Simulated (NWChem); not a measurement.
```tsv
	SMILES	formula	geometry optimised at
A	[Br][Cd][Cl]	CdBrCl	PBE0/def2-SVP
B	[GaH]([OH])[NH2]	GaNH4O	PBE0/def2-SVP
C	[Br][SnH2][NH2]	SnNH4Br	PBE0/def2-SVP
D	[CH3][Be][I]	CH3BeI	PBE0/def2-SVP
```

Rank by dipole moment, lowest first, as NWChem gives it at Hartree-Fock/def2-SVPD; def2 core potentials past Kr. Flexible species stand in one conformer each, which need not be the lowest.

A (0.32 D), D (1.22 D), C (1.78 D), B (2.44 D)
